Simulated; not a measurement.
All-electron atom: Lr II in [Rn] 5f12 6d2 7s2 (not the ground configuration). Calculated with a radial shooting solver on a logarithmic mesh with Libxc functionals: scalar-relativistic Kohn-Sham, LDA (Slater exchange, Perdew-Wang correlation), spin-polarised, spherical densities, point nucleus; open shells are filled with parallel spins first (spin-orbit coupling, left out, can overturn this in heavy ions).

Unscreened Slater integrals over Kohn-Sham orbitals (cm^-1). They are taken over the spin-up orbitals.

integral    value
F0(6d,6d)   87062
F2(6d,6d)   45589
F4(6d,6d)   30105
F0(6d,7s)   74380
G2(6d,7s)   28918
F0(6d,5f)  110040
F2(6d,5f)   31843
F4(6d,5f)   15890
G1(6d,5f)   13968
G3(6d,5f)   11234
G5(6d,5f)  8683.7
F0(6d,6p)  103080
F2(6d,6p)   47767
G1(6d,6p)   51539
G3(6d,6p)   32189
F0(7s,7s)   67505
F0(7s,5f)   85681
G3(7s,5f)  4189.4
F0(7s,6p)   82025
G1(7s,6p)  9219.7
F0(5f,5f)  212180
F2(5f,5f)  106300
F4(5f,5f)   69924
F6(5f,5f)   51562
F0(5f,6p)  158080
F2(5f,6p)   66443
G2(5f,6p)   38468
G4(5f,6p)   29192
F0(6p,6p)  136620
F2(6p,6p)   74677

Derived for the open shells (J is the average intra-shell exchange parameter used in DFT+U). 5f: F4/F2 = 0.658, F6/F2 = 0.485, J = (286 F2 + 195 F4 + 250 F6)/6435 = 8846 cm^-1. 6d: Racah B = F2/49 - 5 F4/441 = 589.1 cm^-1, C = 35 F4/441 = 2389 cm^-1, C/B = 4.06, F4/F2 = 0.660, J = (F2 + F4)/14 = 5407 cm^-1.

Timing: the calculation behind this took 0.44 s on one thread (processor not recorded).
